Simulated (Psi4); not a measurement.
CsF, singlet, at a GFN2-xTB geometry (such geometries of metal compounds can be far from the true shape) (core potentials on Cs).

Psi4 was given this input:
```
memory 2 GB

molecule mol {
0 1
  Cs   -0.000000   -0.000000   -0.324136
  F     0.000000    0.000000    1.980834
}

set basis def2-tzvp
set reference rks

energy('pbe0')
print_variables()
```

What is the computed dipole moment (PBE0/def2-TZVP (Psi4))?

7.35 D

Estimate the number of basis functions that PBE0/def2-TZVP returns for this input.

60
